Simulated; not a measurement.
Abstraction of F: C2H9FSi2 + GaH(CH3) → C2H9Si2 + GaH(CH3)F

Species: C2H9FSi2 `C[SiH2][SiH](C)F`, singlet; GaH(CH3), doublet; C2H9Si2 `C[SiH][SiH2]C`, doublet; GaH(CH3)F, singlet. A radical takes F: the energy is the difference in strength between the Si–F bond broken and the Ga–F bond made.

Shapes, held fixed at every level: PBE0-D4/def2-TZVP. Flexible molecules stand in one conformer, not always the lowest. Programs: an electronic-structure code. Electronic energies: no zero-point or thermal term.

```
                level                 kind  ΔE (kJ/mol)
       MP2/def2-TZVPP  perturbation theory        +51.0
          HF/def2-SVP         Hartree–Fock        +44.7
     SPW92/def2-TZVPP                  LDA        +51.8
    PBE-D4/def2-TZVPP                  GGA        +46.7
 r2SCAN-D4/def2-TZVPP             meta-GGA        +49.6
  B3LYP-D4/def2-TZVPP        global hybrid        +58.2
r2SCAN0-D4/def2-TZVPP        global hybrid        +53.7
```

r2SCAN0-D4/def2-TZVPP gives ΔE = +53.7 kJ/mol; the levels span +44.7 to +58.2. The median of the levels is +51.0. No measured value is set beside it here. Open shells run unrestricted. Relativity is left out for Ga. Outer-core shells of Ga are correlated, in sets that cover them unevenly.

Timing: 31 timed runs behind this (inputs of 6 to 14 atoms) needed 0.65 s to 4.6 min of wall time each (median 3.6 s), on 2 to 4 threads of AMD EPYC 7R13 or AMD EPYC 9R45 (where recorded), plus one NVIDIA H100 GPU for 8 of the runs. Some hosts and some GPUs were shared, and the program was a development build.
